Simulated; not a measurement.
The numbers below are computed, except where a source is named.
Species: the manganese ion Mn3+. Configuration: [Ar] 3d4.

Level of theory: scalar-relativistic Kohn-Sham, r2SCAN, spin-polarised, spherical densities, finite nucleus; open shells are filled with parallel spins first; meta-GGA in the generalised Kohn-Sham scheme; Fermi nuclear charge, rms radius 3.7057 fm (a radial shooting solver on a logarithmic mesh with Libxc functionals).

Energy parts (hartree):
| part | energy |
|---|---|
| total | -1156.62653 |
| kinetic | 1169.52067 |
| electron-nucleus | -2731.95030 |
| Hartree | 457.22342 |
| exchange-correlation | -51.42032 |

Orbitals (lengths in bohr, moments of r in powers of bohr; r(90%) holds 90 % of the orbital's charge):
| orbital | occ. | eigenvalue (hartree) | <r^4> | r(90%) |
|---|---|---|---|---|
| 1s up | 1 | -238.4669 | 0.00006422 | 0.109 |
| 1s down | 1 | -238.4682 | 0.00006421 | 0.109 |
| 2s up | 1 | -29.03981 | 0.01486 | 0.433 |
| 2s down | 1 | -28.94560 | 0.01468 | 0.431 |
| 2p up | 3 | -24.74635 | 0.01157 | 0.405 |
| 2p down | 3 | -24.67455 | 0.01139 | 0.404 |
| 3s up | 1 | -4.66860 | 1.064 | 1.26 |
| 3s down | 1 | -4.44463 | 1.096 | 1.27 |
| 3p up | 3 | -3.46145 | 1.443 | 1.36 |
| 3p down | 3 | -3.23835 | 1.501 | 1.37 |
| 3d up | 4 | -1.58627 | 3.714 | 1.71 |
| 3d down | 0 | -1.36061 | 4.370 | 1.76 |
| 4s up | 0 | -1.09365 | 54.28 | 3.36 |
| 4p up | 0 | -0.83624 | 97.41 | 3.89 |

The highest occupied level is 3d up at -43.165 eV. The spin density at the nucleus is -0.985 e/bohr^3 (1s 0.031, 2s -2.649, 3s 1.633). Spin moment in Bohr magnetons: 4.

Time and hardware: the run behind this took 0.13 s on one thread of Arm Neoverse V2. The host was shared with other jobs.
